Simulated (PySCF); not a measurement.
Choosing a molecule for a target property.

Each SMILES stands for a single optimised conformer of the isolated species, non-relativistic unless stated. Electronic properties by PySCF.

Dipoles, sizes and rotational constants follow the conformer. The torsions of the flexible species, by atom-mapped SMILES:
- `[N:1]#[C:2][CH2:3][C:4]#[C:5][C@@H:6]1[SiH2:7][C@H:8]1[SiH2:9][Cl:10]`: Si7–C8–Si9–Cl10 -89°
- `[CH3:1][C:2](=[S:3])[C@@H:4]([Cl:5])[C@H:6]([Cl:7])[C@@H:8]1[CH2:9][SiH2:10]1`: C1–C2–C4–Cl5 -24°, C2–C4–C6–Cl7 -65°, C4–C6–C8–C9 -80°
- `[CH3:1][C:2](=[S:3])/[C:4]([SiH3:5])=[C:6](/[CH3:7])[CH:8]([Cl:9])[Cl:10]`: C1–C2–C4–Si5 79°, C4–C6–C8–Cl9 -133°

The conformers of `O=S(=O)(O)[C@@H]1CO[SiH2]S1` aren't listed.

Question: Wanted: HOMO energy below -7.2 eV (PBE0/pcSseg-1) and HOMO–LUMO gap above 5 eV (PBE0/pcSseg-1), at GFN2-xTB geometries. Which candidate meets both?
A. `O=S(=O)(O)[C@@H]1CO[SiH2]S1`
B. `N#CCC#C[C@@H]1[SiH2][C@H]1[SiH2]Cl`
C. `[SiH3]/C(=C(\C)C(Cl)Cl)C(C)=S`
D. `CC(=S)[C@@H](Cl)[C@H](Cl)[C@@H]1C[SiH2]1`

Answer: A. Computed values:
```csv
species,HOMO energy,HOMO–LUMO gap
O=S(=O)(O)[C@@H]1CO[SiH2]S1,-7.43 eV,7.29 eV
N#CCC#C[C@@H]1[SiH2][C@H]1[SiH2]Cl,-7.02 eV,6.41 eV
CC(=S)[C@@H](Cl)[C@H](Cl)[C@@H]1C[SiH2]1,-6.74 eV,4.32 eV
[SiH3]/C(=C(\C)C(Cl)Cl)C(C)=S,-6.53 eV,4.14 eV
```

Cost: 4 timed runs behind this (PBE0/pcSseg-1 NMR shielding; inputs of 15 to 20 atoms) took 57 s to 2.4 min of wall time each, on one thread of Arm Neoverse N1 or Arm Neoverse V2. The hosts were shared, so the times are rough.
